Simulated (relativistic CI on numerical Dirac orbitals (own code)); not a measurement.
# Slater and spin-orbit integrals, Mc XCIII

These numbers are calculated, not measured: Dirac-Coulomb-Breit CI, separate exchange-only KLI orbitals for each configuration, QED by a radiative potential, unscaled Slater integrals (own radial code, finite nucleus).

Slater integrals F^k, G^k are unscaled and averaged over j, outside the closed core [Ne]; ζ comes from projecting the Hamiltonian with its Breit term on Σ l·s of the shell.

- 3s2.3p6.3d5: F^2(3d,3d) = 1.0311e+06, F^4(3d,3d) = 665480, ζ(3d) = 1.8174e+06 cm⁻¹; <r>(3d) = 0.0987, <r^2>(3d) = 0.0113 (bohr units).
- 3s2.3p5.3d6: ζ(3p) = 1.779e+07, F^2(3d,3d) = 1.0306e+06, F^4(3d,3d) = 665130, F^2(3p,3d) = 909010, G^1(3p,3d) = 975780, G^3(3p,3d) = 643770, ζ(3d) = 1.8107e+06 cm⁻¹; <r>(3p) = 0.1052, <r^2>(3p) = 0.01308, <r>(3d) = 0.09874, <r^2>(3d) = 0.01131 (bohr units).
- 3s2.3p4.3d7: F^2(3p,3p) = 881150, ζ(3p) = 1.7794e+07, F^2(3d,3d) = 1.03e+06, F^4(3d,3d) = 664760, F^2(3p,3d) = 908810, G^1(3p,3d) = 975900, G^3(3p,3d) = 643740, ζ(3d) = 1.804e+06 cm⁻¹; <r>(3p) = 0.1052, <r^2>(3p) = 0.01308, <r>(3d) = 0.09879, <r^2>(3d) = 0.01132 (bohr units).

(1) Give the Racah parameters of the d shell in 3s2.3p6.3d5.

Averages of the first 10 configurations, taken without configuration mixing, which lowers the lowest level and can move excited configurations by several eV; other configurations of the list can lie among them:

| Configuration | Parity | States | Average energy above the lowest level (eV) |
| --- | --- | --- | --- |
| 3s2.3p6.3d5 | even | 252 | 1135.5 |
| 3s2.3p5.3d6 | odd | 1260 | 3172.9 |
| 3s2.3p4.3d7 | even | 1800 | 5225.2 |
| 3s.3p6.3d6 | even | 420 | 5835.2 |
| 3p6.3d7 | even | 120 | 10556.4 |
| 3s2.3p6.3d4.4s | even | 420 | 5870.8 |
| 3s.3p5.3d7 | odd | 1440 | 7869.8 |
| 3s2.3p6.3d4.4p | odd | 1260 | 6893.3 |
| 3s2.3p6.3d4.4d | even | 2100 | 7693.9 |
| 3s2.3p5.3d5.4s | odd | 3024 | 7894.3 |

## Answers

(1) B = F²/49 − 5F⁴/441 = 13497 cm⁻¹ and C = 35F⁴/441 = 52816 cm⁻¹.

Time and hardware: the calculation behind this took 0.9 s (wall time) on one thread (processor not recorded).
